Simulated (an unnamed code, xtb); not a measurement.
Isomer energy: GFN2-xTB against PBE0 for 14 period-3 main-group species (kcal/mol; each level at its own relaxed geometries; xtb for GFN2-xTB; the unnamed code for the rest; where no basis is named, def2-TZVP; DFT functionals carry a dispersion term only where D3 is named).

```csv
species,quantity,GFN2-xTB,PBE0,GFN2-xTB − PBE0
"C2H6Si, singlet",CC=[SiH2] (Cs) above C=C[SiH3] (Cs),14.0,16.7,-2.8
"C2H8F2Si2, singlet",FC[Si@@H](F)C[SiH3] (C1) above C[Si](C)(F)[SiH2]F (Cs),41.6,53.9,-12.3
"C4H8Si, singlet",C[C@H]1CC1=[SiH2] (C1) above CC1=C[SiH2]C1 (Cs),20.4,39.0,-18.6
"FH3O2Si2, singlet",O=[Si](O)[SiH2]F (Cs) above F[SiH]1O[SiH2]O1 (Cs),38.3,68.3,-29.9
"C2H10Si2 (SMILES C[SiH2]C[SiH3]), singlet",CC[SiH2][SiH3] (C1) above C[SiH2]C[SiH3] (C1),2.5,10.9,-8.4
"CH7FSi2, singlet",FC([SiH3])[SiH3] (Cs) above F[SiH2]C[SiH3] (Cs),46.8,62.0,-15.3
"[H8NSi2]+ (SMILES [SiH3][NH2+][SiH3]), singlet",[NH3+][SiH2][SiH3] (Cs) above [SiH3][NH2+][SiH3] (C2),27.3,3.4,+24.0
"CH7NSi (SMILES C[SiH2]N), singlet","bonds 3 C–H, 1 C–N, 2 H–N, 2 H–Si, 1 N–Si (C1) above C[SiH2]N (C1)",60.2,51.6,+8.6
"C2H5NSi (SMILES C[SiH2]C#N), singlet","bonds 3 C–H, 1 C–N, 1 C–Si, 2 H–Si, 1 N–Si (Cs) above C[SiH2]C#N (Cs)",1.4,3.9,-2.5
"C2H6Cl2Si2, singlet",C[C@@H]1[SiH2][Si]1(Cl)Cl (C1) above C=[SiH]C[SiH](Cl)Cl (C1),1.6,1.1,+0.5
"CH2F2Si, singlet",F/C=[SiH]/F (Cs) above C=[Si](F)F (C2v),38.3,58.1,-19.8
"H6S2Si2, singlet",[SiH3]SS[SiH3] (C2) above [SiH3]S[SiH2]S (C1),6.5,25.6,-19.1
"CH4F2Si, singlet",FC[SiH2]F (C1) above C[SiH](F)F (Cs),44.6,65.0,-20.5
"C2H8AlN (SMILES C[N](C)[AlH2]), singlet","bonds 3 Al–H, 1 Al–N, 5 C–H, 2 C–N (Cs) above C[N](C)[AlH2] (C2v)",8.0,20.0,-12.0
```

Over these rows GFN2-xTB lies above PBE0 in 3 and below it in 11. Mean signed difference -9.15 kcal/mol (median -12.15), mean absolute 13.87 kcal/mol. Range: -29.9 (FH3O2Si2, singlet) to +24.0 ([H8NSi2]+ (SMILES [SiH3][NH2+][SiH3]), singlet); nearest: C2H6Cl2Si2, singlet.

Energies are electronic, between relaxed structures, without zero-point terms. PBE0 is itself an approximate functional, so these are differences between two approximations. How the rows were picked: each rests on the lowest structure that PBE0 found for a species, and only if it has the bonds drawn (isomer and cluster sets apart). 235 such values of this class stand on points that pass the checks (modes over 15 cm⁻¹, clear bonding, no singlet with degenerate open orbitals and, where defined, T1 under 0.022 for singlets or 0.03 for open shells and <S²> within 0.1 of the pure value); species with a large T1 in CCSD(T) are not taken. For 41 of them GFN2-xTB reaches like points (same bonds, angles within 12°, torsions within 30°, angle sums at three-coordinate atoms within 8°) that pass too; the other 194 are left out, so the spread may be understated. These 14, one a species, are a random draw from those not tabulated elsewhere. Differences are taken before rounding.
